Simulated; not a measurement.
Values are calculated unless marked as measured or tabulated.
Species: Th+. Configuration: [Rn] 6d1 7s2 (the NIST ground configuration). Level of theory: Dirac Kohn-Sham, LDA (Slater exchange, Perdew-Zunger correlation), spin-unpolarised, spherical densities, point nucleus; open shells are shared between the two j in proportion to 2j + 1 (a radial shooting solver on a logarithmic mesh with Libxc functionals).

X-ray form factor f0, the Fourier transform of the density (f0(0) = 89):

sin(theta)/lambda (1/angstrom)  f0 (electrons)
0.05                                    87.456
0.1                                     83.717
0.15                                    79.294
0.2                                     74.959
0.25                                    70.865
0.3                                     67.023
0.4                                     60.152
0.5                                     54.279
0.6                                     49.176
0.8                                     40.795
1                                       34.407
1.25                                    28.264
1.5                                     23.457
2                                       17.175

Run time: the run behind this needed 0.28 s (wall time) on one thread (processor not recorded).
